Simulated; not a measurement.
The numbers below are computed, except where a source is named.
All-electron atom: Ra LXIV in [Ar] 3d7. Level of theory: scalar-relativistic Kohn-Sham, SCAN, spin-polarised, spherical densities, finite nucleus; open shells are filled with parallel spins first (spin-orbit coupling, left out, can overturn this in heavy ions); meta-GGA in the generalised Kohn-Sham scheme; Fermi nuclear charge, rms radius 5.7211 fm (a radial shooting solver on a logarithmic mesh with Libxc functionals).

Unscreened Slater integrals over Kohn-Sham orbitals (cm^-1). They are taken over the spin-up orbitals.

| integral | value |
|---|---|
| F0(3d,3d) | 1432000 |
| F2(3d,3d) | 738590 |
| F4(3d,3d) | 477410 |
| F0(3d,3p) | 1334800 |
| F2(3d,3p) | 641310 |
| G1(3d,3p) | 687680 |
| G3(3d,3p) | 459640 |
| F0(3d,3s) | 1342500 |
| G2(3d,3s) | 553870 |
| F0(3p,3p) | 1279600 |
| F2(3p,3p) | 638330 |
| F0(3p,3s) | 1283600 |
| G1(3p,3s) | 837530 |
| F0(3s,3s) | 1290400 |

Derived for the open shells (J is the average intra-shell exchange parameter used in DFT+U). 3d: Racah B = F2/49 - 5 F4/441 = 9660 cm^-1, C = 35 F4/441 = 37890 cm^-1, C/B = 3.92, F4/F2 = 0.646, J = (F2 + F4)/14 = 86860 cm^-1.

Cost: the calculation behind this took 0.09 s (wall time) on one thread (processor not recorded).
